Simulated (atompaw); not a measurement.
Building the PAW (atompaw) potential for hafnium (LDA (PW92), scalar-relativistic).

hafnium (Hf), PAW, made with atompaw 4.2.0.5 (LDA (PW92), scalar-relativistic). Core [Kr] 4d10 4f14, reference 5s2 5p6 5d2 6s2 6p0. Waves: 5s (bound); 6s (bound); 5p (bound); 6p (bound, empty); 5d (bound); 5d channel at 3.39 Ry. Local part: bessel scheme, radius 2.10 bohr. Core correction: smooth core density matched at 2.45 bohr. Augmentation charge: gaussian compensation charge, radius 2.45 bohr; PAW radius 2.95 bohr; waves and projectors: bloechl.

(1) Estimate the cutoffs (Ry, on a coarse ladder) from which the occupation-weighted sum of valence levels, in a spherical-Bessel basis at the reference potential, stays within 10 and 1 mRy of its value at 400 Ry.

(2) What does a ghost test show?

(3) Is the overlap operator S = 1 + Σ q|β⟩⟨β| positive definite (Bessel basis up to 400 Ry)?

Results:

(1) 21 Ry and 25 Ry.

(2) No extra level below or beside the all-electron valence levels (s, p, d, f tested).

(3) Yes: its lowest eigenvalue is 0.59 (s channel).

The atompaw run behind this needed 32 s on one thread (processor not recorded).
